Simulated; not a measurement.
Reactions of C₂H₇AlO (`[CH3][Al]([CH3])[OH]`).

Calculated with an electronic-structure code (gas phase, PBE0-D4/def2-TZVP geometries, no zero-point term in ΔE). CCSD(T)/CBS adds triple-zeta CCSD(T) − MP2 to the extrapolated MP2 energy (def2 sets, frozen cores). This one scheme is used for every species. Elements past krypton have def2 core potentials. For Br, Ga, Ge, Se, Sn outer-core shells are correlated without core-valence functions, which leaves a few kJ/mol of doubt a bond. Scalar relativity is left out up to krypton. One conformer a species, not always the lowest. Close contacts that the SMILES don't draw, and that count in the energies: O···B 1.68 Å in `BCO`.

```csv
reaction,MP2/CBS(def2) (kcal/mol),CCSD(T)/CBS(def2) (kcal/mol)
`[CH3][Al]([CH3])[OH]` + H₂S → `[CH3][Al]([OH])[SH]` + CH₄,-31.0,-30.0
`[CH3][Al]([CH3])[OH]` + `NB(N)Br` → `[CH3][Al]([NH2])[OH]` + `CB(N)Br`,-3.4,-3.3
`[CH3][Al]([CH3])[OH]` + `Cl[Si](Cl)(Cl)[SnH3]` → `[CH3][Al]([CH3])[SnH3]` + `O[Si](Cl)(Cl)Cl`,4.9,4.2
`[CH3][Al]([CH3])[OH]` + `CC(C)(C)[CH2][AlH][Cl]` → `[CH3][Al]([CH3])[AlH][Cl]` + `CC(C)(C)CO`,57.2,52.4
`[CH3][Al]([CH3])[OH]` + `BC` → `B[CH2][Al]([CH3])[CH3]` + H₂O,24.0,24.0
`[CH3][Al]([CH3])[OH]` + `C1CC1` → `CC1CC1` + `[CH3][AlH][OH]`,8.9,8.7
`[CH3][Al]([CH3])[OH]` + `N=C(N)BO` → `[CH3][Al]([OH])[C](=N)N` + `CBO`,-0.9,-0.7
`[CH3][Al]([CH3])[OH]` + `[F][Ga]([SH])[SeH]` → `[CH3][Al]([OH])[SH]` + `[CH3][Ga]([F])[SeH]`,-8.8,-8.4
`[CH3][Al]([CH3])[OH]` + `BCO` → `BCOC` + `[CH3][AlH][OH]`,22.3,20.2
`[CH3][Al]([CH3])[OH]` + `[F][Ge]([F])([F])[SeH]` → `[CH3][Al]([OH])[SeH]` + `[CH3][Ge]([F])([F])[F]`,-21.7,-21.3
```

Largest T1 diagnostic: 0.014, for `N=C(N)BO`.

Wall times of runs on species here (3 to 19 atoms): PBE0-D4/def2-TZVP relaxation (29 runs), 0.6 s to 2.4 min each on 2 to 4 threads, plus one NVIDIA H100 GPU for 5 of the runs; PBE0-D4/def2-TZVP vibrational analysis (23 runs), 0.8 s to 6.9 min each on 2 to 4 threads, plus one NVIDIA H100 GPU for 2 of the runs. They ran on various AMD EPYC, Arm Neoverse and Intel Xeon processors (where recorded). Some hosts and some GPUs were shared, and the program was a development build.
